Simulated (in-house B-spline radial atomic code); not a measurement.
Spin-orbit splittings of orbital energies (j = l + 1/2 less j = l - 1/2) and ratios of mean radii (lower j over upper j) along the 34-electron series, configuration [Ar] 3d10 4s2 4p4. Computed with a radial B-spline atomic code at the basis-set limit: Dirac-Hartree-Fock, average of the configuration, finite nuclei.

For ions that NIST doesn't list, the configuration is carried over from the isoelectronic series.

```json
{"ion": "Hs74+", "Z": "108", "splitting of 3d (eV)": "401.08", "radius ratio of 3d": "0.94828", "splitting of 4p (eV)": "772.11", "radius ratio of 4p": "0.88045", "splitting of 2p (eV)": "8867.13", "radius ratio of 2p": "0.72927"}
{"ion": "Mt75+", "Z": "109", "splitting of 3d (eV)": "418.66", "radius ratio of 3d": "0.94725", "splitting of 4p (eV)": "815.19", "radius ratio of 4p": "0.87728", "splitting of 2p (eV)": "9332.89", "radius ratio of 2p": "0.72258"}
{"ion": "Ds76+", "Z": "110", "splitting of 3d (eV)": "436.83", "radius ratio of 3d": "0.94621", "splitting of 4p (eV)": "860.55", "radius ratio of 4p": "0.87401", "splitting of 2p (eV)": "9823.15", "radius ratio of 2p": "0.71573"}
{"ion": "Rg77+", "Z": "111", "splitting of 3d (eV)": "?", "radius ratio of 3d": "?", "splitting of 4p (eV)": "?", "radius ratio of 4p": "?", "splitting of 2p (eV)": "?", "radius ratio of 2p": "?"}
{"ion": "Cn78+", "Z": "112", "splitting of 3d (eV)": "?", "radius ratio of 3d": "?", "splitting of 4p (eV)": "?", "radius ratio of 4p": "?", "splitting of 2p (eV)": "?", "radius ratio of 2p": "?"}
{"ion": "Fl80+", "Z": "114", "splitting of 3d (eV)": "?", "radius ratio of 3d": "?", "splitting of 4p (eV)": "?", "radius ratio of 4p": "?", "splitting of 2p (eV)": "?", "radius ratio of 2p": "?"}
{"ion": "Mc81+", "Z": "115", "splitting of 3d (eV)": "536.97", "radius ratio of 3d": "0.94083", "splitting of 4p (eV)": "1126.69", "radius ratio of 4p": "0.85621", "splitting of 2p (eV)": "12697.8", "radius ratio of 2p": "0.67893"}
{"ion": "Lv82+", "Z": "116", "splitting of 3d (eV)": "558.96", "radius ratio of 3d": "0.93971", "splitting of 4p (eV)": "1188.88", "radius ratio of 4p": "0.85233", "splitting of 2p (eV)": "13370.2", "radius ratio of 2p": "0.67102"}
{"ion": "Ts83+", "Z": "117", "splitting of 3d (eV)": "581.63", "radius ratio of 3d": "0.93859", "splitting of 4p (eV)": "1254.54", "radius ratio of 4p": "0.84832", "splitting of 2p (eV)": "14080.7", "radius ratio of 2p": "0.66291"}
{"ion": "Og84+", "Z": "118", "splitting of 3d (eV)": "605.01", "radius ratio of 3d": "0.93745", "splitting of 4p (eV)": "1323.86", "radius ratio of 4p": "0.8442", "splitting of 2p (eV)": "14831.5", "radius ratio of 2p": "0.65459"}
```

Task: Fill in the row of Rg77+.

Result: splitting of 3d (eV): 455.6; radius ratio of 3d: 0.94516; splitting of 4p (eV): 908.36; radius ratio of 4p: 0.87065; splitting of 2p (eV): 10339.6; radius ratio of 2p: 0.70872.

Task: Fill in the row of Cn78+.

Result: splitting of 3d (eV): 474.99; radius ratio of 3d: 0.94409; splitting of 4p (eV): 958.71; radius ratio of 4p: 0.86719; splitting of 2p (eV): 10883.3; radius ratio of 2p: 0.70154.

Task: Fill in the row of Fl80+.

Result: splitting of 3d (eV): 515.66; radius ratio of 3d: 0.94193; splitting of 4p (eV): 1067.69; radius ratio of 4p: 0.85998; splitting of 2p (eV): 12060.3; radius ratio of 2p: 0.68665.

Task: With what power of Z does the column «splitting of 2p (eV)» change over this range?

Result: A fit of the logarithm of its size against log Z from Z = 108 to 118 has slope 5.81. An unscreened hydrogenic electron would give 4 at low Z; screening makes the apparent power larger near the neutral end, and relativity raises it again at high Z.

Time and hardware: 10 timed runs behind this needed 0.3 to 0.69 s of wall time each (median 0.54 s), on one thread (processor not recorded).
